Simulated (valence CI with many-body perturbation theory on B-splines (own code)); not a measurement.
Results of a calculation; reference values are marked as such.
Level structure of Mc¹¹⁰⁺

Level of theory: valence CI with perturbative core correlation (CI+MBPT): three valence electrons over a frozen Dirac-Fock core [He], radial functions for each j: 11 s, 11 p, 9 d, 7 f, 5 g, 2 h, 1 i, with the one-electron correlation potential Σ1, the two-electron term Σ2, the three-electron term Σ3, Breit, model QED; selected CI, second order for the rest (own B-spline code, finite nucleus).

No measured spectrum was set against this ion. As an estimate, large intervals hold to a few tenths of a per cent, small ones and those within an open d or f shell to about a per cent. The start configuration was taken from a lighter ion of the sequence.

Levels 46 to 90 of 99, with energies above the lowest level, (2s^2 2p1/2) J=1/2. "Leading %" is the weight of the configuration and term that name the level; weights of strongly mixed levels are sums over their largest components and can fall short. In the jj column 3d3/2^4 stands for four electrons in 3d with j = 3/2.

```tsv
No.	Configuration	Term	J	E (eV)	Leading %	g	Leading jj
46	2s2p4s	⁴P°	1/2	45095	82	2.278	2s 2p1/2 4s (100 %)
47	2s2p4s	⁴P°	3/2	45128	56	1.447	2s 2p1/2 4s (100 %)
48	2s2p4p	⁴D	1/2	45132	70	0.265	2s 2p1/2 4p1/2 (100 %)
49	2s2p4s	²P°	1/2	45149	93	0.613	2s 2p1/2 4s (100 %)
50	2s2p4p	⁴D	3/2	45164	38	1.001	2s 2p1/2 4p1/2 (100 %)
51	2s2p4p	⁴P	1/2	45199	42	1.738	2s 2p1/2 4p1/2 (100 %)
52	2p²4s	⁴P	1/2	45620	44	1.969	2p1/2^2 4s (97 %)
53	2p²4p	²P°	1/2	45651	48	0.632	2p1/2^2 4p1/2 (97 %)
54	2s²4p	²P°	3/2	46531	97	1.311	2s^2 4p3/2 (97 %)
55	2s²4d	²D	3/2	46566	97	0.776	2s^2 4d3/2 (97 %)
56	2s2p4p	⁴P	3/2	46762	31	1.364	2s 2p1/2 4p3/2 (100 %)
57	2s2p4d	⁴F°	3/2	46793	56	0.686	2s 2p1/2 4d3/2 (100 %)
58	2s2p4p	²D	5/2	46797	44	1.260	2s 2p1/2 4p3/2 (100 %)
59	2s2p4p	²D	3/2	46799	40	1.224	2s 2p1/2 4p3/2 (100 %)
60	2s2p4p	²P	1/2	46800	45	1.394	2s 2p1/2 4p3/2 (100 %)
61	2s2p4d	²F°	5/2	46825	40	0.942	2s 2p1/2 4d3/2 (100 %)
62	2s2p4d	²D°	3/2	46833	29	0.979	2s 2p1/2 4d3/2 (100 %)
63	2s2p4d	⁴D°	1/2	46837	51	0.503	2s 2p1/2 4d3/2 (100 %)
64	2s²4d	²D	5/2	46901	97	1.179	2s^2 4d5/2 (97 %)
65	2s²4f	²F°	5/2	46914	97	0.835	2s^2 4f5/2 (97 %)
66	2s²4f	²F°	7/2	47066	97	1.122	2s^2 4f7/2 (97 %)
67	2s2p4d	⁴D°	5/2	47128	29	1.238	2s 2p1/2 4d5/2 (100 %)
68	2s2p4f	⁴G	5/2	47139	42	0.843	2s 2p1/2 4f5/2 (100 %)
69	2s2p4d	²F°	7/2	47161	44	1.181	2s 2p1/2 4d5/2 (100 %)
70	2s2p4d	²F°	5/2	47167	36	1.119	2s 2p1/2 4d5/2 (100 %)
71	2s2p4d	²P°	3/2	47170	40	1.174	2s 2p1/2 4d5/2 (99 %)
72	2s2p4f	²G	7/2	47173	42	0.935	2s 2p1/2 4f5/2 (100 %)
73	2s2p4f	⁴G	5/2	47175	32	0.867	2s 2p1/2 4f5/2 (100 %)
74	2s2p4f	⁴F	3/2	47177	45	0.695	2s 2p1/2 4f5/2 (100 %)
75	2p²4p	²P°	3/2	47281	37	1.310	2p1/2^2 4p3/2 (96 %)
76	2s2p4f	⁴D	7/2	47290	26	1.133	2s 2p1/2 4f7/2 (100 %)
77	2p²4d	²D	3/2	47308	44	0.776	2p1/2^2 4d3/2 (97 %)
78	2s2p4f	²G	9/2	47325	44	1.136	2s 2p1/2 4f7/2 (100 %)
79	2s2p4f	²F	7/2	47327	31	1.115	2s 2p1/2 4f7/2 (100 %)
80	2s2p4f	²D	5/2	47328	42	1.104	2s 2p1/2 4f7/2 (100 %)
81	2s2p3s	⁴P°	5/2	47336	100	1.502	2s 2p3/2 3s (100 %)
82	2s2p3s	²P°	3/2	47399	72	1.327	2s 2p3/2 3s (100 %)
83	2s2p3p	²D	5/2	47482	44	1.235	2s 2p3/2 3p1/2 (99 %)
84	2s2p3p	⁴P	3/2	47493	44	1.554	2s 2p3/2 3p1/2 (99 %)
85	2s2p3s	²P°	1/2	47531	89	0.800	2s 2p3/2 3s (100 %)
86	2s2p3s	²P°	3/2	47556	83	1.326	2s 2p3/2 3s (99 %)
87	2p²4d	²D	5/2	47644	38	1.179	2p1/2^2 4d5/2 (97 %)
88	2p²4f	²F°	5/2	47650	43	0.835	2p1/2^2 4f5/2 (97 %)
89	2s2p3p	²P	1/2	47658	44	1.244	2s 2p3/2 3p1/2 (94 %)
90	2s2p3p	²D	3/2	47661	58	0.925	2s 2p3/2 3p1/2 (96 %)
```

The run behind this took 1.9 min on one thread of Arm Neoverse V1. The host was shared with other jobs.
